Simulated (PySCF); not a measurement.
The same groups moved round the core (quinoline boryl). Gas-phase values, no solvent. One relaxed conformer stands for each flexible species; it need not be the lowest. Strings in code marks are SMILES.

Calculation: M06-2X/def2-TZVP // B3LYP-D3(BJ)/def2-SVP run with PySCF 2.14.0. Excitations are Tamm–Dancoff values on a coarser integration grid. The basis has no diffuse functions, so Rydberg states are missing or too high.

```json
[
 {"species": "`c1cccc2nc(B)ccc12`", "brightest of the four lowest singlets (TDA) (eV)": "4.61", "LUMO (eV)": "-1.74", "S1 excitation (TDA) (eV)": "___", "S1–T1 gap (TDA) (eV)": "0.48", "S1 oscillator strength": "0.001"},
 {"species": "`Bc1ccc2cccnc2c1`", "brightest of the four lowest singlets (TDA) (eV)": "4.77", "LUMO (eV)": "-1.64", "S1 excitation (TDA) (eV)": "___", "S1–T1 gap (TDA) (eV)": "1.11", "S1 oscillator strength": "0.021"},
 {"species": "`c1c(B)cc2c(c1)nccc2`", "brightest of the four lowest singlets (TDA) (eV)": "4.76", "LUMO (eV)": "-1.63", "S1 excitation (TDA) (eV)": "4.30", "S1–T1 gap (TDA) (eV)": "1.10", "S1 oscillator strength": "0.024"},
 {"species": "`Bc1cccc2cccnc12`", "brightest of the four lowest singlets (TDA) (eV)": "4.71", "LUMO (eV)": "___", "S1 excitation (TDA) (eV)": "4.15", "S1–T1 gap (TDA) (eV)": "___", "S1 oscillator strength": "0.001"},
 {"species": "`c1nc2cccc(B)c2cc1`", "brightest of the four lowest singlets (TDA) (eV)": "___", "LUMO (eV)": "-1.66", "S1 excitation (TDA) (eV)": "4.30", "S1–T1 gap (TDA) (eV)": "1.22", "S1 oscillator strength": "0.002"},
 {"species": "`Bc1ccnc2ccccc12`", "brightest of the four lowest singlets (TDA) (eV)": "4.09", "LUMO (eV)": "-1.90", "S1 excitation (TDA) (eV)": "3.78", "S1–T1 gap (TDA) (eV)": "0.77", "S1 oscillator strength": "___"},
 {"species": "`c1c(B)cnc2ccccc12`", "brightest of the four lowest singlets (TDA) (eV)": "4.70", "LUMO (eV)": "___", "S1 excitation (TDA) (eV)": "4.21", "S1–T1 gap (TDA) (eV)": "___", "S1 oscillator strength": "0.001"}
]
```

Some entries are withheld; supply them.


- `c1cccc2nc(B)ccc12`, S1 excitation (TDA) (eV): 3.50
- `Bc1ccc2cccnc2c1`, S1 excitation (TDA) (eV): 4.28
- `Bc1cccc2cccnc12`, LUMO (eV): -1.52
- `Bc1cccc2cccnc12`, S1–T1 gap (TDA) (eV): 0.98
- `c1nc2cccc(B)c2cc1`, brightest of the four lowest singlets (TDA) (eV): 4.65
- `Bc1ccnc2ccccc12`, S1 oscillator strength: 0.002
- `c1c(B)cnc2ccccc12`, LUMO (eV): -1.71
- `c1c(B)cnc2ccccc12`, S1–T1 gap (TDA) (eV): 0.99
